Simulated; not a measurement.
Input (X2C-CCSD(T)/cc-pVTZ-DK):

Input:
```yaml
crystal:
  periodic: [false, false, false]
  atoms:
    - {symbol: Si, position_ang: [-0.11279078, -0.04753227, 0.67989811]}
    - {symbol: O, position_ang: [0.43321028, -1.25423642, -0.49036843]}
    - {symbol: H, position_ang: [1.18036507, -0.89573951, -0.98392959]}
    - {symbol: O, position_ang: [-0.28070294, 1.31850603, -0.42893945]}
    - {symbol: H, position_ang: [-0.82135288, 1.04703434, -1.18018088]}
basis:
  gaussian:
    orbitals: cc-pVTZ-DK
total_charge: -1
magnetization: {spin_polarized: true, initial_magnetization: 1}
correlation: {method: ccsd_t, electrons: outside_noble_gas}
```

End of the output:

```
731 factors; integrals over basis functions are off by at most 6.6e-4 eV
mean field: 0.33 GiB planned
mean field evaluation 1: about -11988.6760 eV, gradient 1.5e1 eV
mean field evaluation 2: about -11988.6900 eV, gradient 1.5e1 eV
mean field evaluation 4: about -11990.0062 eV, gradient 2.5e0 eV
mean field evaluation 8: about -11990.0705 eV, gradient 1.5e-1 eV
mean field evaluation 16: about -11990.0371 eV, gradient 8.3e-1 eV
mean field evaluation 32: about -11987.0357 eV, gradient 2.5e-3 eV
mean field evaluation 64: about -11987.0357 eV, gradient 2.3e-3 eV
mean field -11990.07122906 eV, -440.6269905057 hartree, gradient 4.6e-6 eV, S^2 0.790518; 2 other end points of the search recorded, 0 dependent functions left out
determinant -11990.07122906 eV, -440.6269905057 hartree, with singles and doubles -12006.75720485 eV, -441.2401888058 hartree
determinant -11987.24562144 eV, -440.5231513409 hartree, with singles and doubles -12004.29740476 eV, -441.1497928200 hartree
determinant -11987.03569706 eV, -440.5154367625 hartree, with singles and doubles -12004.18307548 eV, -441.1455912965 hartree
7 core orbitals not correlated
reference -11990.07122906 eV, -440.6269905057 hartree; 10, 9 occupied and 105, 106 virtual orbitals, 731 factors
second order -16.21549165 eV of doubles, -0.00000000 eV of singles
coupled cluster: 0.81 GiB planned
cycle   1  -16.58206160 eV  change    -1.4e0 eV  update   2.5e-2
cycle   2  -16.62261956 eV  change   -4.1e-2 eV  update   5.5e-3
cycle   3  -16.62065767 eV  change    2.0e-3 eV  update   3.0e-3
cycle   4  -16.62101428 eV  change   -3.6e-4 eV  update   1.3e-3
cycle   5  -16.62157560 eV  change   -5.6e-4 eV  update   6.7e-4
cycle   6  -16.62174202 eV  change   -1.7e-4 eV  update   2.9e-4
cycle   7  -16.62188162 eV  change   -1.4e-4 eV  update   1.6e-4
cycle   8  -16.62195529 eV  change   -7.4e-5 eV  update   9.0e-5
cycle   9  -16.62188720 eV  change    6.8e-5 eV  update   4.5e-5
cycle  10  -16.62187638 eV  change    1.1e-5 eV  update   1.9e-5
perturbative correction -0.62777729 eV, -0.0230703899 hartree
Total energy: -12007.32088272 eV, -441.2609035857 hartree
Relativity: scalar
```
